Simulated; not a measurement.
(ZnF2)n off (charge +1): gap (eV) at several levels, gas phase, relaxed structures. Clusters are the lowest isomers that short searches found in that spin, judged at the geometry's level. HOMO and LUMO are taken over both spins. The structures are stationary points that may keep the symmetry of their start.

```json
{"species": "ZnF2⁺", "state": "doublet", "geometry": "B3LYP-D4/def2-TZVP", "PBE-D4/def2-SVP": "0.17", "PBE-D4/def2-TZVP": "0.21", "r2SCAN-D4/def2-TZVP": "0.49", "PBE0-D4/def2-SVP": "1.61", "PBE0-D4/def2-TZVP": "1.56"}
{"species": "Zn2F2⁺", "state": "doublet", "geometry": "PBE0-D4/def2-SVP", "PBE-D4/def2-SVP": "1.17", "PBE-D4/def2-TZVP": "1.11", "r2SCAN-D4/def2-TZVP": "2.04", "PBE0-D4/def2-SVP": "3.19", "PBE0-D4/def2-TZVP": "3.17"}
{"species": "Zn3F4⁺", "state": "doublet", "geometry": "r2SCAN-D4/def2-SVP", "PBE-D4/def2-SVP": "0.50", "PBE-D4/def2-TZVP": "0.51", "r2SCAN-D4/def2-TZVP": "0.97", "PBE0-D4/def2-SVP": "1.81", "PBE0-D4/def2-TZVP": "1.83"}
```

Over the 3 species that have every level, the mean is 0.61 at PBE-D4/def2-SVP, 0.61 at PBE-D4/def2-TZVP, 1.16 at r2SCAN-D4/def2-TZVP, 2.20 at PBE0-D4/def2-SVP, 2.19 at PBE0-D4/def2-TZVP. Orbital gaps grow with the share of exact exchange and aren't one observable across functionals.

Cost: 27 timed runs behind this (inputs of 3 to 7 atoms) needed 0.7 to 64 s of wall time each (median 6 s), on 2 to 4 threads of various AMD EPYC and Arm Neoverse processors. The hosts were shared with other jobs. The program was a development build.
